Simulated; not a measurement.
Reactions of C2H6ClFSi, SMILES `C[SiH](F)CCl`.

Program: an electronic-structure code. Geometries: PBE0-D4/def2-TZVP. ΔE: electronic, gas phase. CBS: MP2 limit from def2 TZ/QZ plus the TZ coupled-cluster correction, frozen cores. This one scheme is used for every species. DFT in def2-TZVPP. One conformer a species, not always the lowest.

```
                                                     reaction  PBE0-D4 (kJ/mol)  PBE-D4 (kJ/mol)  B2PLYP (kJ/mol)
          `C[SiH](F)CCl` + `N=C=O` → `C[SiH](F)N=C=O` + `CCl`              -105              -98             -114
`C[SiH](F)CCl` + `N[SiH](O)O` → `C[SiH](F)N[SiH](O)O` + `CCl`               -80              -76              -83
           `C[SiH](F)CCl` + `C=CF` → `C=C(F)CCl` + `C[SiH2]F`                24               24               22
              `C[SiH](F)CCl` + ethane → `CC[SiH](C)F` + `CCl`                 2                2                3
```

Give the CCSD(T)/CBS values in the same order. (Estimate.)

Computed: -108, -82, 25, 2 kJ/mol.

Largest T1 diagnostic: 0.018, for `N=C=O`.

Wall-clock times of runs on species here: PBE0-D4/def2-TZVP vibrational analysis (9 runs), 16 s to 6.2 min each. They ran on 2 to 4 threads of various AMD EPYC, Arm Neoverse and Intel Xeon processors (where recorded). Some shared hosts; development build.
